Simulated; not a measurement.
The numbers below are computed, except where a source is named.
All-electron atom: Ne2+ in [He] 2s2 2p4 (the NIST ground configuration).

Level of theory: non-relativistic Kohn-Sham, exchange-only r2SCAN, spin-unpolarised, spherical densities, point nucleus; meta-GGA in the generalised Kohn-Sham scheme (a radial shooting solver on a logarithmic mesh with Libxc functionals).

Energy parts (hartree):
| part | energy |
|---|---|
| total | -126.19083 |
| kinetic | 126.19082 |
| electron-nucleus | -292.62425 |
| Hartree | 51.09342 |
| exchange | -10.85082 |

Orbitals (lengths in bohr, moments of r in powers of bohr):
orbital,occ.,eigenvalue (hartree),<r^2>
1s,2,-32.61249,0.03364
2s,2,-2.91958,0.8212
2p,4,-2.00098,0.8337

The highest occupied level is 2p at -54.449 eV. Virial ratio -V/T = 2.00000.

Timing: the run behind this took 0.04 s of wall time on one thread (processor not recorded).
